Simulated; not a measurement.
The numbers below are computed, except where a source is named.
Species: neutral livermorium. Configuration: [Rn] 5f14 6d10 7s2 7p4 (a chosen configuration; the ground configuration is not known).

Code: a radial shooting solver on a logarithmic mesh with Libxc functionals. Model: scalar-relativistic Kohn-Sham, PBEsol, spin-unpolarised, spherical densities, finite nucleus; Fermi nuclear charge, rms radius 6.12 fm (estimated from 0.836 A^(1/3) + 0.57 fm).

Energy parts (hartree):
| part | energy |
|---|---|
| total | -51633.7652 |
| kinetic | 70685.3909 |
| electron-nucleus | -139705.8902 |
| Hartree | 18106.4547 |
| exchange-correlation | -719.7206 |

Orbitals (lengths in bohr, moments of r in powers of bohr; r(90%) holds 90 % of the orbital's charge):
| orbital | occ. | eigenvalue (hartree) | r(90%) | <r> | <1/r> |
|---|---|---|---|---|---|
| 1s | 2 | -7788.291 | 0.0176 | 0.009135 | 206.3 |
| 2s | 2 | -1615.110 | 0.0611 | 0.03843 | 48.65 |
| 2p | 6 | -1180.093 | 0.0654 | 0.03966 | 32.96 |
| 3s | 2 | -436.9851 | 0.149 | 0.1009 | 17.12 |
| 3p | 6 | -321.5496 | 0.168 | 0.1118 | 12.93 |
| 3d | 10 | -256.7072 | 0.160 | 0.1037 | 11.54 |
| 4s | 2 | -127.3866 | 0.308 | 0.2151 | 7.454 |
| 4p | 6 | -90.10280 | 0.352 | 0.2447 | 5.902 |
| 4d | 10 | -65.48457 | 0.372 | 0.2531 | 5.255 |
| 4f | 14 | -43.32675 | 0.363 | 0.2393 | 4.881 |
| 5s | 2 | -34.49692 | 0.592 | 0.4216 | 3.547 |
| 5p | 6 | -21.95515 | 0.696 | 0.4928 | 2.845 |
| 5d | 10 | -12.85501 | 0.794 | 0.5530 | 2.436 |
| 6s | 2 | -7.02317 | 1.18 | 0.8411 | 1.650 |
| 5f | 14 | -4.62356 | 0.955 | 0.6400 | 2.020 |
| 6p | 6 | -3.47049 | 1.49 | 1.050 | 1.264 |
| 6d | 10 | -0.97064 | 2.06 | 1.405 | 0.9225 |
| 7s | 2 | -0.79107 | 2.81 | 1.956 | 0.6601 |
| 7p | 4 | -0.19252 | 4.53 | 3.033 | 0.4150 |

The highest occupied level is 7p at -5.239 eV. The electron density at the nucleus is 5.907e+07 e/bohr^3 (large components only). Summed over all electrons, <r^2> = 96.75 bohr^2, which gives a Langevin (diamagnetic) susceptibility term of -76.6 x 10^-6 cm^3/mol. The density falls to 0.001 e/bohr^3 at r = 4.90 bohr.

Run time: the run behind this took 0.19 s of wall time on one thread (processor not recorded).
